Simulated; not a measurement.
Reaction (redistribution): `[CH3][AlH][SiH2]Cl` + `N[SiH2]CS[SiH3]` → `[CH3][AlH][SiH2]S[SiH3]` + `N[SiH2]CCl`

Calculated with an electronic-structure code (gas phase, PBE0-D4/def2-TZVP geometries, no zero-point term in ΔE). CBS: MP2 limit from def2 TZ/QZ plus the TZ coupled-cluster correction, frozen cores. Functionals use def2-TZVPP. B3LYP here is the variant with VWN-RPA as its local correlation; programs differ in this. Each species was taken in one conformer, which may not be the lowest. Close contacts that the SMILES don't draw, and that count in the energies: H···Al 1.98 Å in `[CH3][AlH][SiH2]S[SiH3]`.

| level | ΔE (kcal/mol) |
| --- | --- |
| ωB97X-V | 6.9 |
| ωB97M-V | 6.0 |
| B3LYP | 9.1 |
| SCS-MP2/def2-TZVPP | 7.7 |
| SCS-MP2/def2-QZVPP | 7.8 |
| HF/CBS(def2) | 13.3 |
| MP2/CBS(def2) | 6.6 |
| CCSD/CBS(def2) | 7.6 |

(1) What does CCSD(T)/CBS give? (An estimate is asked.)

Largest T1 diagnostic among the species: 0.012.

## Answers

(1) The calculation gave: +6.3 kcal/mol. The listed levels differ from it by 0.6, -0.3, 2.8, 1.4, 1.5, 7.0, 0.3, 1.3 kcal/mol.

The D4 term adds −1.9 kcal/mol with B3LYP and −1.0 kcal/mol with PBE0; it sums over pairs of atoms, weighted by their polarisabilities, and B3LYP, whose exchange is more repulsive, gets the larger term. In def2-TZVPP, CCSD(T) changes the Hartree–Fock value by −6.8 kcal/mol (the triples alone add −1.3 kcal/mol) and MP2 changes it by −6.6 kcal/mol.

CCSD(T)/CBS has its own doubt, a few kJ/mol and more with outer-core shells, so smaller differences from it don't rank the levels.

Wall-clock times of runs on species here (10 to 14 atoms): PBE0-D4/def2-TZVPP single point (4 runs), 1.6 to 9.6 s each on 2 to 4 threads, plus one NVIDIA H100 GPU for one of the runs; CCSD(T)/def2-TZVPP single point (4 runs), 3.8 s to 14 min each on 2 to 4 threads, plus one NVIDIA H100 GPU for one of the runs. They ran on various AMD EPYC, Arm Neoverse and Intel Xeon processors. The hosts and some GPUs were shared, so the times are rough. The program was a development build.
